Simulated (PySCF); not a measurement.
Dipole moment (D) of eight silicon and germanium compounds: PBE beside CAM-B3LYP, computed with PySCF for isolated molecules in the bases named; differences from unrounded values. The eight are the first of their class met in an unordered collection, after screening for sound electronic states; none was chosen by its value, except that the dipole had to exceed 0.05 D. Each molecule has one DFT geometry for both levels.

```tsv
molecule	basis	CAM-B3LYP	PBE	difference
C2H8O3Si, SMILES O[SiH](COC)O	def2-TZVP	1.53	1.38	-0.15
CH6FNOSi2, SMILES [Si@@H]1(F)CN[SiH2]O1	def2-TZVP	2.78	2.65	-0.13
Si(CCH)(Cl)(Me)2 (C₄H₇ClSi), SMILES C#C[Si](Cl)(C)C	def2-TZVP	2.13	2.04	-0.09
C3H5FOSi, SMILES [Si@H](CF)(O)C#C	def2-TZVP	2.21	2.01	-0.20
C₂H₈O₂Si, SMILES CO[Si@@H](C)O	def2-TZVP	0.64	0.63	-0.01
C3H9NOSi, SMILES C/C=C/[Si@@H](N)O	def2-TZVP	0.75	0.73	-0.01
CH7FN2Si, SMILES CN[Si@H](N)F	def2-TZVP	2.27	2.22	-0.05
3-silylpropylsilane (C3H12Si2), SMILES [SiH3]CCC[SiH3]	def2-TZVP	1.00	1.09	0.09
```

PBE lies below CAM-B3LYP in 7 and above it in 1 of the eight; the mean signed difference is -0.07 and the largest -0.20 D.
